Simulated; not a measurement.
Sb V, configuration [Kr] 4d10 5s1. Calculated with a radial shooting solver on a logarithmic mesh with Libxc functionals: scalar-relativistic Kohn-Sham, BLYP, spin-polarised, spherical densities, finite nucleus; open shells are filled with parallel spins first (spin-orbit coupling, left out, can overturn this in heavy ions); Fermi nuclear charge, rms radius 4.6802 fm.

Local quantities along the radius. ELF = 1/(1 + alpha^2) is the electron localisation function; alpha = (tau - tau_W)/tau_unif compares the Pauli kinetic energy density with that of the uniform gas (summed over spins); -r V(r) is the screened charge that the Kohn-Sham potential of spin up presents (atomic units). tau is taken from the large components.

| r (bohr) | ELF | alpha | -r V(r) |
|---|---|---|---|
| 0.001502 | 0.999 | 0.02337 | 50.66 |
| 0.001988 | 0.999 | 0.02422 | 50.53 |
| 0.00263 | 0.999 | 0.02592 | 50.36 |
| 0.00348 | 0.999 | 0.02885 | 50.14 |
| 0.004642 | 0.999 | 0.03386 | 49.84 |
| 0.006142 | 0.998 | 0.04204 | 49.45 |
| 0.008126 | 0.997 | 0.05629 | 48.94 |
| 0.01075 | 0.993 | 0.08285 | 48.29 |
| 0.01423 | 0.982 | 0.1370 | 47.45 |
| 0.01898 | 0.935 | 0.2640 | 46.37 |
| 0.02511 | 0.763 | 0.5575 | 45.06 |
| 0.03322 | 0.444 | 1.119 | 43.44 |
| 0.04395 | 0.318 | 1.465 | 41.48 |
| 0.05816 | 0.489 | 1.021 | 39.19 |
| 0.07757 | 0.724 | 0.6179 | 36.43 |
| 0.1026 | 0.720 | 0.6235 | 33.34 |
| 0.1358 | 0.436 | 1.137 | 29.90 |
| 0.1797 | 0.344 | 1.380 | 26.20 |
| 0.2396 | 0.659 | 0.7188 | 22.34 |
| 0.3171 | 0.759 | 0.5630 | 18.64 |
| 0.4195 | 0.403 | 1.216 | 15.20 |
| 0.5551 | 0.232 | 1.818 | 12.06 |
| 0.7345 | 0.713 | 0.6351 | 9.433 |
| 0.9796 | 0.740 | 0.5921 | 7.168 |
| 1.296 | 0.493 | 1.015 | 5.779 |
| 1.715 | 0.246 | 1.749 | 5.071 |
| 2.269 | 0.251 | 1.728 | 4.728 |
| 3.002 | 0.349 | 1.365 | 4.488 |
| 4.004 | 0.276 | 1.619 | 4.283 |
| 5.298 | 0.066 | 3.767 | 4.169 |

On this mesh the ELF has minima near r = 0.044, 0.16, 0.48, 2.0 bohr, which separate the shells, and maxima near 0.089 (0.76), 0.32 (0.76), 0.85 (0.77), 3.0 (0.35).

The run behind this took 0.3 s of wall time on one thread of Arm Neoverse N1. The host was shared with other jobs, which can slow a run.
